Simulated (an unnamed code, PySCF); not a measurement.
Ga(H)(OH)2(NH3) (GaH₆NO₂), SMILES N.[OH][GaH][OH] (of its parts, which are bonded in the computed structure), neutral, multiplicity 1.

The structure is a stationary point at TPSSh-D3(BJ)/def2-SVP. The structure was generated by enumeration; whether it is a known compound was not checked. The values are those of a single conformer.

Vertical ionisation energy (IE) and electron affinity (EA) in eV. Rows of orbital energies are one-electron estimates. Where ΔSCF, EOM or ADC give a negative EA the extra electron is unbound and the value depends on the basis.

```
level                                                                        IE     EA
------------------------------------------------------------------------  -----  -----
−ε(HOMO), −ε(LUMO), ωB97X/def2-TZVP (PySCF)                               10.01  -2.26
−ε(HOMO), −ε(LUMO), PBE/def2-TZVP (PySCF)                                  5.88   0.67
ΔSCF, CAM-B3LYP/def2-SVPD (unnamed code), final states of multiplicity 2 and 2  10.13  -0.96
ΔSCF, PBE/def2-SVPD (unnamed code), final states of multiplicity 2 and 2         9.28  -0.69
```

What vertical singlet–triplet gap does ΔSCF give with CAM-B3LYP/def2-SVPD (unnamed code) and with PBE/def2-SVPD (unnamed code)? (Estimate from the structure and the level; the computed values follow.)

6.48 and 5.52 eV (triplet above singlet where positive).
